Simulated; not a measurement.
`[SiH3][SiH2]S[SiH3]` + `C[SiH](O)O` → `C[SiH](O)O[SiH3]` + `[SiH3][SiH2]S`  (ligand exchange at the Si–S bond)

Program: an electronic-structure code. Geometries: PBE0-D4/def2-TZVP. ΔE: electronic, gas phase. CCSD(T)/CBS adds triple-zeta CCSD(T) − MP2 to the extrapolated MP2 energy (def2 sets, frozen cores). Functionals use def2-TZVPP. One conformer a species, not always the lowest.

CCSD(T)/CBS gives -38.7 kJ/mol.

Question: Another level gave -48.4 kJ/mol. Which?
A. LDA (SPW92)/def2-TZVPP
B. BHLYP-D4/def2-TZVPP
C. BHLYP/def2-TZVPP
D. r2SCANh-D4/def2-TZVPP

Answer: B. BHLYP-D4 -48.4, r2SCANh-D4 -36.1, LDA (SPW92) -25.4, BHLYP -53.8 kJ/mol.

Largest T1 diagnostic among the species: 0.012.

Leaving LDA and LC-ωPBE aside and taking each functional with its dispersion term where it has one, the values, not all of them listed here, spread over 26.8 kJ/mol, from CAM-B3LYP-D4 to revPBE-D4. At CCSD(T), def2-SVP lies −4.4 kJ/mol from the extrapolated value and def2-TZVPP −3.3 kJ/mol.

CCSD(T)/CBS has its own doubt, a few kJ/mol and more with outer-core shells, so smaller differences from it don't rank the levels.

Wall times of runs on species here (9 to 13 atoms): revPBE-D4/def2-TZVPP single point (4 runs), 1.6 to 2.5 s each; PBE0-D4/def2-TZVP vibrational analysis (4 runs), 1.8 to 3.4 min each. They ran on 2 to 4 threads of Arm Neoverse V1 (where recorded). Some hosts were shared with other jobs. The program was a development build.
